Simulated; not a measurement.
Two members of one family (Series SiHMe2X), computed with an electronic-structure code in the gas phase. A negative affinity means that the extra electron isn't bound at that geometry and level; within about 0.2 eV of zero the sign isn't settled. Binding counts from free atoms in the multiplicity of their measured ground term, without zero-point energy. A dash marks a value that wasn't run or was left out as unsound. The structures are stationary points that may keep the symmetry of their start. Remarks come from the PBE and PBE0 runs and from stability tests at other levels; not every state was tested. A HOMO above zero means that the electron is unbound at that level and held by the basis, or that self-interaction error raises the level; the energy of removing that electron tells which.

First: SiHMe2(SiMe3) (singlet, charge 0, r2SCAN-D4/def2-SVP geometry).

```xyz
23

Si   -0.821   -1.023   -0.640
H    -1.483   -2.103    0.172
C    -2.169   -0.055   -1.553
H    -2.745   -0.713   -2.225
H    -1.728    0.748   -2.167
H    -2.878    0.410   -0.849
C     0.331   -1.848   -1.895
H     1.104   -2.454   -1.394
H     0.846   -1.094   -2.513
H    -0.228   -2.514   -2.573
Si    0.392    0.396    0.794
C     1.749   -0.577    1.682
C     1.193    1.771   -0.232
C    -0.760    1.176    2.074
H     2.328    0.081    2.353
H     2.455   -1.029    0.968
H     1.325   -1.390    2.295
H     1.882    1.363   -0.990
H     0.437    2.377   -0.758
H     1.774    2.452    0.414
H    -1.557    1.766    1.593
H    -1.245    0.408    2.700
H    -0.202    1.852    2.744
```

```tsv
level	HOMO (eV)	LUMO (eV)	gap (eV)	vertical EA (eV)	binding per atom (eV)
PBE-D4/def2-SVP	-5.85	0.27	6.11	–	3.91
PBE-D4/def2-TZVP	-5.90	-0.16	5.74	–	3.90
PBE-D4/def2-TZVPD	-5.92	-0.55	5.37	-0.79	3.90
PBE0-D4/def2-SVP	-7.00	1.06	8.06	–	3.89
PBE0-D4/def2-TZVPD	-7.02	0.10	7.12	-1.02	3.88
```

Remarks: HOMO above zero (-1 doublet).

Second: SiHMe2(OSiMe3) (singlet, charge 0, r2SCAN-D4/def2-SVP geometry).

```tsv
atom	x (Å)	y (Å)	z (Å)
Si1	-0.996	-1.287	0.746
H2	-1.768	-0.411	1.693
C3	-2.170	-2.432	-0.152
H4	-2.711	-3.086	0.552
H5	-1.619	-3.073	-0.859
H6	-2.917	-1.860	-0.727
C7	0.282	-2.256	1.715
H8	-0.195	-2.916	2.459
H9	0.971	-1.585	2.255
H10	0.885	-2.886	1.040
O11	-0.238	-0.333	-0.387
Si12	0.520	1.149	-0.567
C13	-0.776	2.503	-0.495
C14	1.370	1.127	-2.233
C15	1.770	1.370	0.818
H16	-0.327	3.501	-0.633
H17	-1.298	2.504	0.476
H18	-1.534	2.364	-1.283
H19	0.641	0.954	-3.041
H20	1.884	2.080	-2.438
H21	2.120	0.321	-2.283
H22	1.278	1.370	1.806
H23	2.515	0.557	0.814
H24	2.315	2.323	0.722
```

**Question.** Estimate the same table for the second.

**Answer.** 
| level | HOMO (eV) | LUMO (eV) | gap (eV) | vertical EA (eV) | binding per atom (eV) |
| --- | --- | --- | --- | --- | --- |
| PBE-D4/def2-SVP | -6.30 | 0.55 | 6.85 | – | 4.05 |
| PBE-D4/def2-TZVP | -6.45 | 0.04 | 6.49 | – | 4.05 |
| PBE-D4/def2-TZVPD | -6.47 | -0.52 | 5.96 | -0.69 | 4.05 |
| PBE0-D4/def2-SVP | -7.74 | 1.38 | 9.12 | – | 4.02 |
| PBE0-D4/def2-TZVPD | -7.84 | 0.10 | 7.94 | -0.91 | 4.02 |

Remarks: HOMO above zero (-1 doublet).

Timing: 21 timed runs behind this (inputs of 23 to 24 atoms) took 2.2 s to 2.4 min of wall time each (median 7.5 s), on 2 to 4 threads of AMD EPYC 7R13 or Arm Neoverse V2, plus one NVIDIA H100 GPU for 10 of the runs. For example: PBE0-D4/def2-SVP single point (2 runs), 3.4 to 4.1 s each on 2 to 4 threads, plus one NVIDIA H100 GPU for one of the runs; PBE0-D4/def2-TZVP single point (2 runs), 3.8 to 7.5 s each on 2 to 4 threads, plus one NVIDIA H100 GPU for one of the runs; PBE-D4/def2-TZVPD single point (4 runs), 4.8 to 21 s each on 2 to 4 threads, plus one NVIDIA H100 GPU for 2 of the runs; r2SCAN-D4/def2-SVP relaxation (2 runs), 34 to 66 s each on 2 to 4 threads, plus one NVIDIA H100 GPU for one of the runs. Each time covers all that its run computed. The hosts and some GPUs were shared with other jobs. The program was a development build.
